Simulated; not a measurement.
Neutral francium, configuration [Rn] 7s1 (the NIST ground configuration).

Calculated with a radial shooting solver on a logarithmic mesh with Libxc functionals: scalar-relativistic Kohn-Sham, PBE, spin-polarised, spherical densities, point nucleus; open shells are filled with parallel spins first (spin-orbit coupling, left out, can overturn this in heavy ions); hard spherical wall at 7 bohr.

Energy parts (hartree):
| part | energy |
|---|---|
| total | -24258.5452 |
| kinetic | 27954.1735 |
| electron-nucleus | -60964.4352 |
| Hartree | 9179.6456 |
| exchange-correlation | -427.9292 |

Orbitals (lengths in bohr, moments of r in powers of bohr; r(max) is where P^2 peaks):
orbital  occ.  eigenvalue (hartree)    r(max)
1s up       1             -3727.078  0.008941
1s down     1             -3727.077  0.008941
2s up       1             -681.7714   0.05249
2s down     1             -681.7712   0.05249
2p up       3             -576.0100   0.04426
2p down     3             -576.0099   0.04426
3s up       1             -168.1341    0.1482
3s down     1             -168.1339    0.1482
3p up       3             -138.3418    0.1497
3p down     3             -138.3417    0.1497
3d up       5             -110.3346    0.1221
3d down     5             -110.3345    0.1221
4s up       1             -40.64059    0.3315
4s down     1             -40.64038    0.3315
4p up       3             -30.89426    0.3519
4p down     3             -30.89403    0.3519
4d up       5             -20.35858    0.3561
4d down     5             -20.35831    0.3561
4f up       7              -8.92232    0.3143
4f down     7              -8.92204    0.3143
5s up       1              -8.10006    0.7037
5s down     1              -8.09960    0.7038
5p up       3              -5.22500    0.7827
5p down     3              -5.22437    0.7827
5d up       5              -2.06802    0.9072
5d down     5              -2.06688    0.9071
6s up       1              -0.99848     1.579
6s down     1              -0.99613     1.580
6p up       3              -0.40624     1.943
6p down     3              -0.39986     1.939
6d up       0               0.06551     3.433
6d down     0               0.08665     3.325
7s up       1              -0.00785     4.061
7s down     0               0.01737     4.055
7p up       0               0.14546     4.656
7p down     0               0.16943     4.649

The highest occupied level is 7s up at -0.214 eV. The density falls to 0.001 e/bohr^3 at r = 5.06 bohr. Summed over all electrons, <r^2> = 84.29 bohr^2, which gives a Langevin (diamagnetic) susceptibility term of -66.8 x 10^-6 cm^3/mol. The pressure on the wall is 2.17 GPa.

Time and hardware: the run behind this took 0.35 s of wall time on one thread (processor not recorded).
